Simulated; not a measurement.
Trial structure: [Cl4HSi2]+ (intended: bonds 4 Cl–Si, 1 H–Si, 1 Si–Si), torsions set: Cl1-Si2-Si3-Cl4 = 120 deg.

```xyz
7

Cl     2.6126    -1.2926    -0.2350
Si     1.3127     0.1526    -0.2975
Si    -1.0441    -0.0414     0.2312
Cl    -1.3915     1.2071     1.7542
Cl    -1.3663    -1.9589     0.7008
Cl    -1.9976     0.4924    -1.4414
H      1.8743     1.4408    -0.7123
```
Charge +1, spin multiplicity 1.

Task: Where does a relaxation with B3LYP (VWN5)/def2-TZVP, restricted take it?

Result: After 9 energy evaluations the energy has fallen by 0.058 eV and the intended bonds are there. The end point (Cs): very flat minimum (lowest mode 6 cm⁻¹; its symmetry is not resolved). The set torsions now read 121°.

Final geometry:
Distances (Å): Cl1–Si2 1.981, Si2–Si3 2.390, Si2–H7 1.478, Si3–Cl4 2.019, Si3–Cl5 2.007, Si3–Cl6 2.019; angles (°): Cl1–Si2–Si3 123.3, Cl1–Si2–H7 112.3, Si3–Si2–H7 124.5, Si2–Si3–Cl4 102.3, Si2–Si3–Cl5 108.6, Si2–Si3–Cl6 102.2, Cl4–Si3–Cl5 114.2, Cl4–Si3–Cl6 113.6, Cl5–Si3–Cl6 114.2.

Bonds are judged by distance (1.2 times the sum of covalent radii, 1.32 for bridging hydrogen, 1.5 where pieces are held stiffly; atoms across a flat four-ring of two O, N, S or halogen bridges, and doubly bridged s-block atoms, are not joined).
